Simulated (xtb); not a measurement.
xtb input (GFN2-xTB):

```bash
xtb mol.xyz --gfn 2 --sp --chrg 1 --uhf 1
```
mol.xyz:
```
14

C     -2.31833493     0.59078556     0.05953601
C     -0.86022925     0.23164953     0.02338830
C      0.13772624     1.19887004     0.12517905
C      1.46850610     0.81439261     0.08627322
C      1.76756243    -0.53622856    -0.05434147
N      0.83270576    -1.47844709    -0.15346739
C     -0.44164766    -1.09116700    -0.11421836
H     -2.57769236     1.27178627    -0.75425786
H     -2.57926955     1.08922723     0.99588942
H     -2.94421678    -0.29667835    -0.03359998
H     -0.12818816     2.24409407     0.23396743
H      2.26334991     1.54458974     0.16315687
H      2.79825679    -0.87266768    -0.08850682
H     -1.18267779    -1.88103476    -0.19727780
```

Output:

```
           -------------------------------------------------
          |                Calculation Setup                |
           -------------------------------------------------

           -------------------------------------------------
          |                 G F N 2 - x T B                 |
           -------------------------------------------------

        Reference                      10.1021/acs.jctc.8b01176
      * Hamiltonian:
        H0-scaling (s, p, d)           1.850000    2.230000    2.230000
        zeta-weighting                 0.500000
      * Dispersion:
        s8                             2.700000
        a1                             0.520000
        a2                             5.000000
        s9                             5.000000
      * Repulsion:
        kExp                           1.500000    1.000000
        rExp                           1.000000
      * Coulomb:
        alpha                          2.000000
        third order                    shell-resolved
        anisotropic                    true
        a3                             3.000000
        a5                             4.000000
        cn-shift                       1.200000
        cn-exp                         4.000000
        max-rad                        5.000000

          ...................................................
          :                      SETUP                      :
          :.................................................:
          :  # basis functions                  35          :
          :  # atomic orbitals                  35          :
          :  # shells                           21          :
          :  # electrons                        35          :
          :  max. iterations                   250          :
          :  Hamiltonian                  GFN2-xTB          :
          :  restarted?                      false          :
          :  GBSA solvation                  false          :
          :  PC potential                    false          :
          :  electronic temp.          300.0000000     K    :
          :  accuracy                    1.0000000          :
          :  -> integral cutoff          0.2500000E+02      :
          :  -> integral neglect         0.1000000E-07      :
          :  -> SCF convergence          0.1000000E-05 Eh   :
          :  -> wf. convergence          0.1000000E-03 e    :
          :  Broyden damping             0.4000000          :
          :  net charge                          1          :
          :  unpaired electrons                  1          :
          ...................................................

 iter      E             dE          RMSdq      gap      omega  full diag
   1    -19.0500238 -0.190500E+02  0.494E+00    3.27       0.0  T
   2    -19.0389280  0.110958E-01  0.461E+00    3.76       1.0  T
   3    -19.1394587 -0.100531E+00  0.218E+00    3.61       1.0  T
   4    -19.1254102  0.140485E-01  0.115E+00    3.60       1.0  T
   5    -19.1527679 -0.273577E-01  0.345E-01    3.62       1.0  T
   6    -19.1541758 -0.140791E-02  0.153E-01    3.64       1.0  T
   7    -19.1542646 -0.887968E-04  0.871E-02    3.65       1.0  T
   8    -19.1542792 -0.146233E-04  0.143E-02    3.66       1.9  T
   9    -19.1542799 -0.714739E-06  0.608E-03    3.65       4.4  T
  10    -19.1542799 -0.772413E-08  0.358E-03    3.65       7.5  T
  11    -19.1542800 -0.855783E-07  0.138E-03    3.65      19.4  T
  12    -19.1542800 -0.925840E-08  0.503E-04    3.65      53.1  T
  13    -19.1542800 -0.665292E-09  0.193E-04    3.65     138.2  T

   *** convergence criteria satisfied after 13 iterations ***

         #    Occupation            Energy/Eh            Energy/eV
      -------------------------------------------------------------
         1        2.0000           -0.8885954             -24.1799
       ...           ...                  ...                  ...
        12        2.0000           -0.6836944             -18.6043
        13        2.0000           -0.6759599             -18.3938
        14        2.0000           -0.6497254             -17.6799
        15        2.0000           -0.6455799             -17.5671
        16        2.0000           -0.6383517             -17.3704
        17        1.9829           -0.6147827             -16.7291
        18        1.0171           -0.6070897             -16.5198 (HOMO)
        19                         -0.4728041             -12.8657 (LUMO)
        20                         -0.4487860             -12.2121
        21                         -0.3300966              -8.9824
        22                         -0.1060872              -2.8868
        23                         -0.0802523              -2.1838
       ...                                ...                  ...
        35                          0.3872611              10.5379
      -------------------------------------------------------------
                  HL-Gap            0.1342856 Eh            3.6541 eV
             Fermi-level           -0.5754415 Eh          -15.6586 eV

 SCC (total)                   0 d,  0 h,  0 min,  0.010 sec
 SCC setup                      ...        0 min,  0.000 sec (  0.903%)
 Dispersion                     ...        0 min,  0.000 sec (  0.796%)
 classical contributions        ...        0 min,  0.000 sec (  0.348%)
 integral evaluation            ...        0 min,  0.001 sec ( 11.889%)
 iterations                     ...        0 min,  0.005 sec ( 54.739%)
 molecular gradient             ...        0 min,  0.003 sec ( 29.856%)
 printout                       ...        0 min,  0.000 sec (  1.352%)

         :::::::::::::::::::::::::::::::::::::::::::::::::::::
         ::                     SUMMARY                     ::
         :::::::::::::::::::::::::::::::::::::::::::::::::::::
         :: total energy             -18.830074661509 Eh    ::
         :: gradient norm              0.097237393467 Eh/a0 ::
         :: HOMO-LUMO gap              3.654096022658 eV    ::
         ::.................................................::
         :: SCC energy               -19.154267780496 Eh    ::
         :: -> isotropic ES            0.095280517002 Eh    ::
         :: -> anisotropic ES         -0.017010814082 Eh    ::
         :: -> anisotropic XC          0.016398418378 Eh    ::
         :: -> dispersion             -0.008426276524 Eh    ::
         :: repulsion energy           0.324193118986 Eh    ::
         :: add. restraining           0.000000000000 Eh    ::
         :: total charge               1.000000000000 e     ::
         :::::::::::::::::::::::::::::::::::::::::::::::::::::

           -------------------------------------------------
          |                Property Printout                |
           -------------------------------------------------

    * Orbital Energies and Occupations

         #    Occupation            Energy/Eh            Energy/eV
      -------------------------------------------------------------
         1        2.0000           -0.8885954             -24.1799
       ...           ...                  ...                  ...
         6        2.0000           -0.7746257             -21.0786
         7        2.0000           -0.7418955             -20.1880
         8        2.0000           -0.7379244             -20.0799
         9        2.0000           -0.7325420             -19.9335
        10        2.0000           -0.7006054             -19.0644
        11        2.0000           -0.6850706             -18.6417
        12        2.0000           -0.6836944             -18.6043
        13        2.0000           -0.6759599             -18.3938
        14        2.0000           -0.6497254             -17.6799
        15        2.0000           -0.6455799             -17.5671
        16        2.0000           -0.6383517             -17.3704
        17        1.9829           -0.6147827             -16.7291
        18        1.0171           -0.6070897             -16.5198 (HOMO)
        19                         -0.4728041             -12.8657 (LUMO)
        20                         -0.4487860             -12.2121
        21                         -0.3300966              -8.9824
        22                         -0.1060872              -2.8868
        23                         -0.0802523              -2.1838
        24                         -0.0587249              -1.5980
        25                         -0.0357863              -0.9738
        26                         -0.0273412              -0.7440
        27                          0.0155331               0.4227
        28                          0.0189946               0.5169
        29                          0.0450527               1.2259
       ...                                ...                  ...
        35                          0.3872611              10.5379
      -------------------------------------------------------------
                  HL-Gap            0.1342856 Eh            3.6541 eV
             Fermi-level           -0.5754415 Eh          -15.6586 eV

     #   Z          covCN         q      C6AA      α(0)
     1   6 C        3.755    -0.133    23.118     6.856
     2   6 C        2.959     0.067    26.505     8.444
     3   6 C        2.931     0.002    27.993     8.677
     4   6 C        2.909     0.000    28.024     8.680
     5   6 C        2.904     0.066    26.519     8.444
     6   7 N        1.832     0.016    21.656     6.896
     7   6 C        2.910     0.057    26.714     8.475
     8   1 H        0.924     0.120     1.615     1.988
     9   1 H        0.924     0.120     1.615     1.988
    10   1 H        0.925     0.106     1.729     2.056
    11   1 H        0.925     0.151     1.388     1.842
    12   1 H        0.925     0.138     1.477     1.900
    13   1 H        0.925     0.145     1.423     1.865
    14   1 H        0.925     0.146     1.421     1.864

 Mol. C6AA /au·bohr⁶  :       1945.150273
 Mol. C8AA /au·bohr⁸  :      47362.054311
 Mol. α(0) /au        :         69.975636

Wiberg/Mayer (AO) data.
largest (>0.10) Wiberg bond orders for each atom

 ---------------------------------------------------------------------------
     #   Z sym  total        # sym  WBO       # sym  WBO       # sym  WBO
 ---------------------------------------------------------------------------
     1   6 C    3.966 --     2 C    1.041    10 H    0.957     9 H    0.932
                             8 H    0.932
     2   6 C    3.958 --     3 C    1.381     7 C    1.313     1 C    1.041
                             5 C    0.109
     3   6 C    3.977 --     4 C    1.468     2 C    1.381    11 H    0.894
                             6 N    0.141
     4   6 C    3.964 --     3 C    1.468     5 C    1.352    12 H    0.928
                             7 C    0.113
     5   6 C    3.947 --     6 N    1.477     4 C    1.352    13 H    0.918
                             2 C    0.109
     6   7 N    3.372 --     7 C    1.490     5 C    1.477     3 C    0.141
     7   6 C    3.945 --     6 N    1.490     2 C    1.313    14 H    0.912
                             4 C    0.113
     8   1 H    0.981 --     1 C    0.932
     9   1 H    0.981 --     1 C    0.932
    10   1 H    0.987 --     1 C    0.957
    11   1 H    0.973 --     3 C    0.894
    12   1 H    0.979 --     4 C    0.928
    13   1 H    0.974 --     5 C    0.918
    14   1 H    0.977 --     7 C    0.912
 ---------------------------------------------------------------------------

Topologies differ in total number of bonds
Writing topology from bond orders to xtbtopo.mol

molecular dipole:
                 x           y           z       tot (Debye)
 q only:       -0.087       0.412       0.043
   full:       -0.053       0.486       0.051       1.249
molecular quadrupole (traceless):
Note: The following floating-point exceptions are signalling: IEEE_UNDERFLOW_FLAG IEEE_DENORMAL
normal termination of xtb
                xx          xy          yy          xz          yz          zz
 q only:       10.552      -0.608      -0.098      -0.044       1.092     -10.454
  q+dip:       11.243      -0.075       1.549       0.014       1.512     -12.791
   full:       10.073      -0.146       0.101       0.003       1.083     -10.174

           -------------------------------------------------
          | TOTAL ENERGY              -18.830074661509 Eh   |
          | GRADIENT NORM               0.097237393467 Eh/α |
          | HOMO-LUMO GAP               3.654096022658 eV   |
           -------------------------------------------------

------------------------------------------------------------------------
------------------------------------------------------------------------
 total:
 SCF:
```
